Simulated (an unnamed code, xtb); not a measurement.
# Isomers of C2H9NSSi in order of energy

5 gas-phase structures of C2H9NSSi, from a drawn sample of its isomers (lower ones may exist). Each was relaxed with GFN2-xTB; where two conformers were screened, the lower at r2SCAN-D4/def2-SVP is listed:

A. `C[Si@@H](S)CN`, a singlet
B. `C[Si](C)(N)S`, a singlet
C. `C[SiH2][C@@H](N)S`, a singlet
D. `NC[SiH2]CS`, a singlet
E. `C[Si@@H](N)CS`, a singlet

Q: Estimate their order in r2SCAN-D4/def2-SVP energy at these geometries, lowest first.

A: Calculated order at r2SCAN-D4/def2-SVP: B (0.0), E (132.9), A (140.6), C (232.6), D (260.1) kJ/mol.

Energies above the lowest of each column, in kJ/mol; the last columns are at B3LYP-D3(BJ)/def2-SVP geometries and were run for some of them only (a dash: not run or not comparable):

```csv
structure,GFN2-xTB,HF/STO-3G,r2SCAN-D4/def2-SVP,B3LYP-D3(BJ)/def2-SVP,CCSD(T)/def2-SVP + ΔMP2/def2-TZVPP
B,0.0,0.0,0.0,0.0,0.0
E,75.3,103.2,132.9,124.5,126.4
A,80.8,104.7,140.6,131.5,151.3
C,135.5,196.5,232.6,–,–
D,167.0,204.3,260.1,–,–
```

Every level run on B puts it lowest or level with the lowest. Flexible structures stand in one conformer each, not always the lowest. Frequencies (GFN2-xTB) were run for A, B, E alone. The ΔMP2 step shifts differences by up to 19.9 kJ/mol, which makes them less sure. ΔMP2 is the change of the MP2 energy from the smaller to the larger basis.

Over these structures GFN2-xTB departs from r2SCAN-D4/def2-SVP by 26.9 kJ/mol on average once a common shift is removed. The r2SCAN-D4/def2-SVP energy: about 2.8 s on a shared host (unnamed code).

Hardware used for the timed runs behind this: 2 threads of Arm Neoverse V2. The machines were shared, and the unnamed code was a development build.
